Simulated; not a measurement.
The numbers below are computed, except where a source is named.
Rf IV, 101 electrons, occupied as [Rn] 5f14 7s1. Code: a radial shooting solver on a logarithmic mesh with Libxc functionals. Model: non-relativistic Kohn-Sham, r2SCAN, spin-polarised, spherical densities, point nucleus; open shells are filled with parallel spins first (spin-orbit coupling, left out, can overturn this in heavy ions); meta-GGA in the generalised Kohn-Sham scheme; relativity is left out, which matters for an element this heavy.

Normalised radial functions P(r) = r R(r), r in bohr:

| r | 6s up | 5f up | 6p down |
|---|---|---|---|
| 0.001058 | 0.0393 | 0.0000 | 0.0012 |
| 0.001457 | 0.0518 | 0.0000 | 0.0023 |
| 0.001991 | 0.0668 | 0.0000 | 0.0042 |
| 0.002742 | 0.0845 | 0.0000 | 0.0076 |
| 0.003745 | 0.1027 | 0.0000 | 0.0135 |
| 0.005117 | 0.1186 | 0.0000 | 0.0234 |
| 0.007047 | 0.1266 | 0.0001 | 0.0400 |
| 0.009627 | 0.1170 | 0.0002 | 0.0648 |
| 0.01315 | 0.0794 | 0.0007 | 0.0993 |
| 0.01811 | 0.0042 | 0.0023 | 0.1412 |
| 0.02474 | -0.0966 | 0.0069 | 0.1750 |
| 0.0338 | -0.1852 | 0.0194 | 0.1736 |
| 0.04655 | -0.1875 | 0.0517 | 0.0981 |
| 0.0636 | -0.0424 | 0.1219 | -0.0577 |
| 0.08758 | 0.1952 | 0.2574 | -0.2218 |
| 0.1196 | 0.2729 | 0.4493 | -0.2149 |
| 0.1635 | 0.0026 | 0.6200 | 0.0491 |
| 0.2251 | -0.3629 | 0.5882 | 0.3330 |
| 0.3075 | -0.2155 | 0.1914 | 0.1848 |
| 0.4201 | 0.3743 | -0.4827 | -0.3210 |
| 0.5786 | 0.4933 | -1.0593 | -0.4708 |
| 0.7904 | -0.2234 | -1.1542 | 0.0970 |
| 1.08 | -0.9327 | -0.8599 | 0.7826 |
| 1.487 | -0.9482 | -0.4650 | 0.9502 |
| 2.032 | -0.5081 | -0.1863 | 0.6197 |
| 2.798 | -0.1433 | -0.0483 | 0.2256 |
| 3.822 | -0.0230 | -0.0084 | 0.0442 |
| 5.222 | -0.0014 | -0.0007 | 0.0034 |
| 7.191 | 0.0000 | 0.0000 | 0.0001 |
| 9.824 | 0.0000 | 0.0000 | 0.0000 |

6s up: eigenvalue -78.097 eV, 5 radial nodes at r = 0.0184, 0.0675, 0.164, 0.347, 0.730 bohr, <r> = 1.39 bohr, 90 % of the charge inside 1.96 bohr. 5f up: eigenvalue -58.860 eV, 1 radial node at r = 0.339 bohr, <r> = 0.877 bohr, 90 % of the charge inside 1.36 bohr. 6p down: eigenvalue -58.327 eV, 4 radial nodes at r = 0.0574, 0.156, 0.347, 0.759 bohr, <r> = 1.53 bohr, 90 % of the charge inside 2.18 bohr.

Run time: the run behind this took 0.48 s (wall time) on one thread (processor not recorded).
